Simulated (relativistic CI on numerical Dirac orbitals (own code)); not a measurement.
## Electric-dipole transitions in Bk59+

Method of calculation: Dirac-Coulomb-Breit CI, separate exchange-only KLI orbitals for each configuration, model QED (radiative potential, 1s self-energy scaled to tabulated hydrogen-like ionisation energies), unscaled Slater integrals (own radial code, finite nucleus).

CI space (outside the closed core [Ar] 3d10): 4s2 4p6 4d2, 4s2 4p6 4d 4f, 4s2 4p5 4d3, 4s2 4p5 4d2 4f, 4s 4p6 4d3, 4s 4p6 4d2 4f, 4s2 4p6 4f 5s, 4s2 4p6 4d 5s, 4s2 4p6 4d 5p, 4s2 4p6 4d 5d, 4s2 4p5 4d2 5s, 4s2 4p6 4d 5f, 4s2 4p6 4d 5g, 4s2 4p6 5s 5p, 4s 4p6 4d2 5s, 4s2 4p6 4d 6s, 4s2 4p6 4d 6d, 4s2 4p6 4d 6g, 4s2 4p6 4f2, 4s2 4p5 4f3, 4s 4p6 4f3, 4p6 4d4, 4p5 4d5, 4p5 4d4 4f, 4s2 4p6 4f 5p, 4s2 4p5 4f2 5p, 4s 4p6 4f2 5p, 4s2 4p6 5s2, 4s2 4p5 4f 5s2, 4s 4p6 4f 5s2, 4s2 4p6 5p2, 4s2 4p5 4f 5p2, 4s 4p6 4f 5p2, 4p6 4d3 5s, 4p5 4d4 5s, 4p5 4d3 4f 5s, 4s 4p6 4d 5s2, 4s 4p5 4d 4f 5s2, 4p6 4d 4f 5s2. Double excitations out of closed p, d and f shells are left out; levels of such configurations are missing from the list, as are those of other unlisted configurations, and high levels can miss mixing partners. These lack a partner that the ground configuration has and come out too high: 4s2 4p5 4d2 5s, 4s 4p6 4d2 5s.

```tsv
λ vac (nm)	Lower	Upper	A (s⁻¹)	log gf	S velocity/length
1.7964	4s2 4p6 4d2 3F_2 [1]	4s2 4p5 4d3 3D°_1 [159]	1.61e+13	0.37	0.87
1.8016	4s2 4p6 4d2 3F_3 [3]	4s2 4p5 4d3 1G°_4 [319]	4.14e+12	0.26	0.86
1.8130	4s2 4p6 4d2 3P_2 [4]	4s2 4p5 4d3 3S°_1 [323]	1.45e+13	0.33	0.85
1.8194	4s2 4p6 4d2 3F_3 [3]	4s2 4p5 4d3 3F°_3 [312]	5.09e+12	0.25	0.88
1.8199	4s2 4p6 4d2 1G_4 [6]	4s2 4p5 4d3 1F°_3 [321]	1.11e+13	0.59	0.90
1.8228	4s2 4p6 4d2 3P_1 [5]	4s2 4p5 4d3 3D°_2 [320]	1.07e+13	0.42	0.86
1.8237	4s2 4p6 4d2 1G_4 [6]	4s2 4p5 4d3 1G°_4 [319]	1.56e+13	0.84	0.84
1.8329	4s2 4p6 4d2 3F_3 [3]	4s2 4p5 4d3 3D°_2 [306]	9.32e+12	0.37	0.90
1.8352	4s2 4p6 4d2 3P_2 [4]	4s2 4p5 4d3 3F°_3 [312]	4.69e+12	0.22	0.88
1.8706	4s2 4p6 4d2 3F_2 [1]	4s2 4p5 4d3 3F°_2 [145]	1.00e+13	0.42	0.88
1.8950	4s2 4p6 4d2 3F_3 [3]	4s2 4p5 4d3 3H°_4 [250]	2.96e+12	0.16	0.86
1.9157	4s2 4p6 4d2 1G_4 [6]	4s2 4p5 4d3 3I°_5 [258]	3.35e+12	0.31	0.86
3.0405	4s2 4p6 4d2 3F_2 [1]	4s2 4p6 4d 4f 3G°_3 [51]	5.62e+12	0.74	0.87
3.0959	4s2 4p6 4d2 3F_3 [3]	4s2 4p6 4d 4f 1F°_3 [83]	2.27e+12	0.36	0.83
3.1007	4s2 4p6 4d2 3F_3 [3]	4s2 4p6 4d 4f 3G°_4 [82]	2.73e+12	0.55	0.88
3.1079	4s2 4p6 4d2 3P_0 [2]	4s2 4p6 4d 4f 3D°_1 [53]	3.48e+12	0.18	0.87
3.1159	4s2 4p6 4d2 3P_2 [4]	4s2 4p6 4d 4f 3D°_2 [86]	3.10e+12	0.35	0.85
3.1420	4s2 4p6 4d2 3P_2 [4]	4s2 4p6 4d 4f 1F°_3 [83]	2.01e+12	0.32	0.86
3.1467	4s2 4p6 4d2 1G_4 [6]	4s2 4p6 4d 4f 1H°_5 [85]	2.42e+12	0.60	0.92
3.1664	4s2 4p6 4d2 1G_4 [6]	4s2 4p6 4d 4f 3G°_4 [82]	2.13e+12	0.46	0.79
3.1808	4s2 4p6 4d2 1G_4 [6]	4s2 4p6 4d 4f 3G°_5 [81]	1.16e+12	0.29	0.90
3.1945	4s2 4p6 4d2 3F_2 [1]	4s2 4p6 4d 4f 3F°_2 [37]	3.22e+12	0.39	0.85
3.2051	4s2 4p5 4d3 3H°_6 [23]	4s2 4p5 4d2 4f 3I_7 [207]	2.15e+12	0.70	0.91
3.2077	4s2 4p5 4d3 3F°_3 [13]	4s2 4p5 4d2 4f 3G_4 [125]	2.01e+12	0.44	0.96
3.3531	4s2 4p6 4d2 3F_4 [7]	4s2 4p5 4d3 3D°_3 [99]	2.46e+12	0.46	0.80
3.3686	4s2 4p6 4d2 1G_4 [6]	4s2 4p5 4d3 1F°_3 [77]	2.80e+12	0.52	0.84
3.3963	4s2 4p6 4d2 3F_4 [7]	4s2 4p5 4d3 3F°_4 [98]	3.38e+12	0.72	0.77
3.4765	4s2 4p6 4d2 1D_2 [8]	4s2 4p5 4d3 3P°_2 [97]	2.47e+12	0.35	0.84
3.4837	4s2 4p6 4d2 1G_4 [6]	4s2 4p5 4d3 3F°_4 [74]	1.60e+12	0.42	0.70
3.5622	4s2 4p6 4d2 3F_4 [7]	4s2 4p6 4d 4f 3G°_5 [95]	2.04e+12	0.63	0.90
```

Terms are leading LS components. Brackets give the number of a level in order of energy, since labels repeat. The list gives strong lines, with weight on those to low levels, among the lowest 400 of 7480 levels, so that lines to higher ones, which can be the strongest, are missing. Levels whose partners in the same complex of configurations lie outside the list can be far off, and so can their lines. Rates are taken at the computed energies, electric ones in the length gauge. A velocity-to-length ratio far from 1 marks an uncertain rate.

At this charge energies of transitions that change n are usually good to better than 1 %, and those within a shell (Δn = 0) to a few per cent.

LS names give the leading component of a level, which can be under half, so a name can repeat, a term be missing and a line seem to break the LS rules.

The calculation behind this took 15 s of wall time on one thread of Arm Neoverse V1. The host was shared with other jobs.
